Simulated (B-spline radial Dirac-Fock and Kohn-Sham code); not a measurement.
The M4-N45N45 Auger spectrum of Th⁺

System: thorium as Th⁺, configuration [Rn] 5f1 6d1 7s1 (not the ground configuration).

The run's input, task.json:

```json
{"items": [{
  "Z": 90,
  "q": 1,
  "cfg": [[1, 0, 2], [2, 0, 2], [2, 1, 6], [3, 0, 2], [3, 1, 6], [3, 2, 10], [4, 0, 2], [4, 1, 6], [4, 2, 10], [4, 3, 14], [5, 0, 2], [5, 1, 6], [5, 2, 10], [5, 3, 1], [6, 0, 2], [6, 1, 6], [6, 2, 1], [7, 0, 1]],
  "A": 232,
  "rrms": 5.7848,
  "do": ["binding", "quiet", "double"]
}]}
```

Run with: `python xray_run.py task.json out`

These are calculated numbers from a radial finite-basis atomic code; the model is Dirac-Fock (average of configuration) total-energy differences with a finite nucleus, the Breit interaction including its frequency dependence, and self-energy and vacuum-polarisation corrections. The two-hole levels come from diagonalising the Coulomb interaction among the jj configurations; intensities are independent-particle Coulomb rates. Kinetic energies are from the vacuum level. Correlation and solid-state effects are left out. Open outer shells are spectators and are not coupled to the holes.

```
kinetic energy (eV)  J  leading jj holes (weight)  leading LS term (weight)
             1998.9  0                N4N4 (0.99)                ¹S0 (0.50)
             2010.5  2                N4N4 (0.99)                ³F2 (0.61)
             2043.4  4                N4N5 (0.99)                ¹G4 (0.86)
             2044.2  1                N4N5 (1.00)                ³P1 (1.00)
             2046.2  2                N4N5 (0.99)                ³P2 (0.51)
             2050.7  3                N4N5 (1.00)                ³F3 (1.00)
             2073.9  0                N5N5 (0.99)                ³P0 (0.50)
             2083.2  2                N5N5 (1.00)                ¹D2 (0.49)
             2087.3  4                N5N5 (0.99)                ³F4 (0.86)
```

The intensity is shared as follows: 2043.4 eV 29.0 %, 2010.5 eV 25.6 %, 2050.7 eV 14.4 %, 2046.2 eV 13.2 %, 2044.2 eV 8.9 %, 1998.9 eV 8.4 %, 2083.2 eV 0.4 %, 2087.3 eV 0.1 %, 2073.9 eV 0.0 %.

The strongest line, by its leading LS label ¹G4, lies at 2043.4 eV. The mean weight of the leading component is 0.99 in jj and 0.70 in LS coupling, so jj labels describe these levels better.
